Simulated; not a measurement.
Coupled-cluster diagnostics for the cluster Si4C6 (the lowest singlet isomer of a short search).

Geometry of the singlet (PBE-D4/def2-SVP):

```xyz
10

Si    0.349   -0.295    3.194
Si    2.482    2.058   -0.266
Si    0.810    0.940   -1.440
Si   -1.928   -1.072   -2.671
C    -0.627   -0.160   -1.839
C    -1.121   -1.012    0.446
C     0.659    0.261    1.500
C    -0.474   -0.682    1.553
C     1.205    0.915    0.369
C    -1.355   -0.954   -0.846
```

Correlated methods freeze 26 core orbitals. The structure comes from a short search, and lower isomers may exist.

Task: Estimate the CCSD(T) correlation energy, the shares of MP2 and (T), T1 and the reference's ⟨S²⟩ for: charge 0, singlet, own geometry in def2-SVP; charge 1, doublet, vertical in def2-SVP; and the rough time on 4 threads of Arm Neoverse V2 on a shared host.

Result: 
| state | basis | correlation (eV) | MP2 share (%) | (T) share (%) | T1 | ⟨S²⟩ (pure) | wall time | remarks |
| --- | --- | --- | --- | --- | --- | --- | --- | --- |
| charge 0, singlet, own geometry | def2-SVP | -32.246 | 90.7 | 6.4 | 0.031 | 0.00 (0.00) | 26 s | large T1 (0.031), restricted SCF unstable |
| charge 1, doublet, vertical | def2-SVP | -31.279 | 88.1 | 6.3 | 0.045 | 1.19 (0.75) | 1.7 min | spin-contaminated (⟨S²⟩ 1.19) |
Customary marks for T1 are 0.02 (closed shells), 0.045 (open shells) and about 0.05 (3d metals). T1 exceeds 0.02 in 2 of 2 rows and 0.045 in 0; the higher it lies, the less the single-reference result can be trusted.
